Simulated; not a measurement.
Results of a calculation; reference values are marked as such.
Cr VIII, configuration [Ne] 3s2 3p5. Code: a radial shooting solver on a logarithmic mesh with Libxc functionals. Model: scalar-relativistic Kohn-Sham, SCAN, spin-unpolarised, spherical densities, finite nucleus; meta-GGA in the generalised Kohn-Sham scheme; Fermi nuclear charge, rms radius 3.6452 fm.

X-ray form factor f0, the Fourier transform of the density (f0(0) = 17):

sin(theta)/lambda (1/angstrom)  f0 (electrons)
0.05                                    16.882
0.1                                     16.536
0.15                                    15.988
0.2                                     15.277
0.25                                    14.450
0.3                                     13.557
0.4                                     11.751
0.5                                     10.141
0.6                                      8.855
0.8                                      7.187
1                                        6.199
1.25                                     5.210
1.5                                      4.271
2                                        2.757

Run time: the calculation behind this took 0.08 s of wall time on one thread (processor not recorded).
